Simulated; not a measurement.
Consider the substitution at a C–Sb bond: `[CH3][SbH][SiH3]` + `BN[SiH2]F` → `BN(C)[SiH2]F` + `[SiH3][SbH2]`.

Calculated with an electronic-structure code (gas phase, PBE0-D4/def2-TZVP geometries, no zero-point term in ΔE). CCSD(T)/CBS adds triple-zeta CCSD(T) − MP2 to the extrapolated MP2 energy (def2 sets, frozen cores). DFT in def2-TZVPP. B3LYP here is the variant with VWN-RPA as its local correlation; programs differ in this. def2 core potentials past Kr. For Sb outer-core shells are correlated without core-valence functions, which leaves a few kJ/mol of doubt a bond. Each species was taken in one conformer, which may not be the lowest.

`[CH3][SbH][SiH3]`:

```xyz
10

C    -0.023   -1.625   -0.647
Sb    0.554    0.353   -1.326
Si    0.241    1.426    0.989
H    -0.922   -1.583   -0.035
H     0.798   -2.045   -0.066
H    -0.198   -2.254   -1.519
H    -1.036    0.805   -1.772
H     0.214    2.908    0.870
H     1.387    1.045    1.860
H    -1.016    0.969    1.644
```

`BN[SiH2]F`:

Z-matrix (Å, degrees):
```
Si
N 1 1.727
F 1 1.598 2 110.7
H 1 1.480 2 109.5 3 -116.8
H 1 1.475 2 108.4 3 118.5
B 2 1.404 1 125.5 3 -100.6
H 2 1.011 1 117.4 3 78.3
H 6 1.197 2 118.6 1 -0.9
H 6 1.196 2 119.8 1 179.4
```

`BN(C)[SiH2]F`:

```xyz
12

B     1.527   -0.124   -0.579
N     0.217    0.060   -0.123
C    -0.589    1.208   -0.532
Si   -0.519   -1.068    0.968
F    -1.766   -1.766    0.249
H     2.136   -1.091   -0.225
H     2.015    0.692   -1.309
H     0.010    1.872   -1.155
H    -1.464    0.889   -1.105
H    -0.942    1.771    0.338
H     0.457   -2.106    1.344
H    -1.081   -0.337    2.129
```

`[SiH3][SbH2]`:

```xyz
7

Si   -0.765   -0.373    0.427
Sb    0.782    1.371   -0.666
H    -2.037   -0.428   -0.340
H    -1.068    0.065    1.816
H    -0.163   -1.731    0.467
H     1.138    0.295   -1.945
H     2.113    0.801    0.242
```

```
             level  ΔE (kJ/mol)  difference from CCSD(T)/CBS
            PBE-D4         46.6                         -7.2
           PBE0-D4         46.8                         -7.0
          B3LYP-D4         47.5                         -6.3
           ωB97X-V         45.3                         -8.5
           ωB97M-V         47.8                         -6.0
               PBE         47.4                         -6.4
            r2SCAN         49.3                         -4.5
              PBE0         47.4                         -6.4
             B3LYP         48.6                         -5.2
     HF/def2-TZVPP         47.4                         -6.4
    MP2/def2-TZVPP         55.1                          1.3
SCS-MP2/def2-TZVPP         52.0                         -1.8
     HF/def2-QZVPP         47.8                         -6.0
    MP2/def2-QZVPP         58.1                          4.3
      HF/CBS(def2)         47.8                         -6.0
     MP2/CBS(def2)         60.2                          6.4
       CCSD(T)/CBS         53.8                            0
```

Largest T1 diagnostic among the species: 0.014.

CCSD(T)/CBS has its own doubt, a few kJ/mol and more with outer-core shells, so smaller differences from it don't rank the levels.

Wall-clock times of runs on species here (7 to 12 atoms): PBE-D4/def2-TZVPP single point (4 runs), 1.8 to 2.6 s each; B3LYP-D4/def2-TZVPP single point (4 runs), 3.1 to 4.5 s each; wB97X-V/def2-TZVPP single point (4 runs), 6 to 8 s each; wB97M-V/def2-TZVPP single point (4 runs), 8 to 12 s each; PBE0-D4/def2-TZVP relaxation (4 runs), 16 to 34 s each; PBE0-D4/def2-TZVP vibrational analysis (3 runs), 87 to 92 s each. They ran on 2 to 4 threads of Arm Neoverse V1 or Arm Neoverse V2 (where recorded). Some hosts were shared, so the times are rough. The program was a development build.
